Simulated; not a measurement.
Harmonic frequencies (cm⁻¹) at PBE0-D4/def2-TZVP from the program: 84, 196, 321, 358, 384, 558, 613, 876, 890, 927, 1010, 1067, 1079, 1143, 1202, 1326, 1380, 1411, 1478, 1496, 2070, 3034, 3094, 3144, 3155, 3222, 3853.

Each molecule was computed in one conformer, which needn't be the lowest.

Problem. Which molecule is it?
A. `B[SiH](C)S`
B. `C#CCOC`
C. `C=C=CCO`
D. `C1=CCOC1`

Solution. C.

Wall-clock times of runs on species here: PBE0-D4/def2-TZVP vibrational analysis (4 runs), 92 s to 5.8 min each. They ran on 2 to 4 threads of various AMD EPYC and Arm Neoverse processors (where recorded). Some shared hosts; development build.
